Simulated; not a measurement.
**Ligand exchange: SiHF3 + SnH2(CH3)(SiH3) → SiH(SiH3)F2 + SnH2(CH3)F**

Species: SiHF3 `F[SiH](F)F`, singlet; SnH2(CH3)(SiH3), singlet; SiH(SiH3)F2, singlet; SnH2(CH3)F, singlet. The partners trade F for SiH3: Si–F and Sn–SiH3 bonds give way to Si–SiH3 and Sn–F.

Shapes, held fixed at every level: PBE0-D4/def2-TZVP. Programs: an electronic-structure code. The zero-point and thermal change to 298 K, harmonic and unscaled (PBE0-D4/def2-TZVP), is -2.2 kJ/mol.

```tsv
level	kind	ΔH(298 K) (kJ/mol)	less CCSD(T)/def2-TZVPP	core time (sum over the molecules)
r2SCAN-D4/def2-TZVPP	meta-GGA	+129.6	-11.7	42 s
B3LYP-D4/def2-TZVPP	global hybrid	+125.3	-16.0	38 s
wB97M-V/def2-TZVPP	range-separated hybrid	+133.3	-8.0	99 s
B2PLYP/def2-TZVPP	double hybrid	+132.0	-9.3	49 s
MP2/def2-TZVPP	perturbation theory	+149.2	+7.9	–
CCSD/def2-SVP	coupled cluster or CI	+127.6	-13.7	–
CCSD(T)/def2-TZVPP	coupled cluster or CI	+141.3	0.0	14 min
```

The highest level, CCSD(T)/def2-TZVPP, gives ΔH(298 K) = +141.3 kJ/mol; the levels span +125.3 to +149.2. The column of differences is taken from that level and isn't an error. No measured value is set beside it here. For atoms past krypton def2 sets carry core potentials with scalar relativity. Outer-core shells of Sn are correlated in most correlated rows, in sets that cover them unevenly. Core time is wall time times threads, on shared x86 and Arm servers, and rough.

Timing: 28 timed runs behind this (inputs of 5 to 11 atoms) needed 1.1 s to 2.1 min of wall time each (median 5.5 s), on 2 to 4 threads (processor not recorded). Of these: CCSD(T)/def2-SVP single point (4 runs), 1.1 to 4 s each; PBE0-D4/def2-TZVP vibrational analysis (4 runs), 37 s to 2 min each. This isn't a like-for-like benchmark. The program was a development build.
